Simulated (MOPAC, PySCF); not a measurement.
[W(F)5(CH3)], neutral singlet in the gas phase. 

Z-matrix (Å, degrees):
```
W
F 1 1.8642
F 1 1.8642 2 81.87
F 1 1.8645 2 139.75 3 -62.51
F 1 1.8647 2 79.20 3 -143.95
F 1 1.8694 2 134.19 5 -68.00
C 1 2.1208 2 83.57 5 -131.64
H 7 1.0978 1 109.81 2 -41.31
H 7 1.1016 8 111.37 3 -147.52
H 7 1.1017 8 111.33 9 -121.62
```
Charge 0, multiplicity 1.

All levels are single points at this geometry (r2SCAN-D4/def2-SVP); Pople sets use spherical d functions. Orbital energies aren't observables, and empty levels follow the basis.

PM7 in MOPAC gives HOMO (eV) = -13.62.

Task: Estimate the HOMO (eV) from each of these levels: B3LYP-D3(BJ)/def2-TZVP in PySCF; PBE-D3(BJ)/def2-TZVP in PySCF; TPSSh-D3(BJ)/def2-TZVP in PySCF; B3LYP/6-311+G** (LANL2DZ on W) in PySCF; B3LYP/6-31G* (LANL2DZ on W) in PySCF; B3LYP/LANL2DZ in PySCF; BP86/6-31G* (LANL2DZ on W) in PySCF; M06-2X/6-31G* (LANL2DZ on W) in PySCF; PBE/6-31G* (LANL2DZ on W) in PySCF; SVWN5/6-31G* (LANL2DZ on W) in PySCF; HF/6-31G* (LANL2DZ on W) in PySCF; PM6 in MOPAC.

Result: 
```tsv
level	HOMO (eV)
B3LYP-D3(BJ)/def2-TZVP in PySCF	-9.61
PBE-D3(BJ)/def2-TZVP in PySCF	-8.26
TPSSh-D3(BJ)/def2-TZVP in PySCF	-8.96
B3LYP/6-311+G** (LANL2DZ on W) in PySCF	-10.03
B3LYP/6-31G* (LANL2DZ on W) in PySCF	-9.53
B3LYP/LANL2DZ in PySCF	-10.15
BP86/6-31G* (LANL2DZ on W) in PySCF	-8.26
M06-2X/6-31G* (LANL2DZ on W) in PySCF	-11.36
PBE/6-31G* (LANL2DZ on W) in PySCF	-8.15
SVWN5/6-31G* (LANL2DZ on W) in PySCF	-8.32
HF/6-31G* (LANL2DZ on W) in PySCF	-13.68
PM6 in MOPAC	-9.99
```
